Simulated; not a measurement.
The gradient vanishes at this geometry of [ScH2]+ (point group D∞h).

```xyz
3

Sc     0.0000     0.0000     0.0000
H      0.0000     0.0000     1.8138
H      0.0000     0.0000    -1.8138
```
Charge +1, spin multiplicity 1.

Task: Is this stationary point a minimum or a saddle point for frozen-core CCSD(T)/def2-TZVP, restricted as run? Give the evidence from the Hessian.

Result: Saddle of order 2, 955i, 955i cm⁻¹. Modes (cm⁻¹): 955i, 955i, 1577, 1786. The lowest imaginary mode moves mainly H2, H3. Stepping along it and relaxing lowers the energy by 22.6 kcal/mol: the bonds are kept, in a shape that is bent, 107° (that point against this one: H–Sc 1.74 against 1.81 Å; sorted bond angles differing by up to 73°), and the point group is then C2v (minimum). Frozen core orbitals: 5, fewer than the noble-gas cores hold.
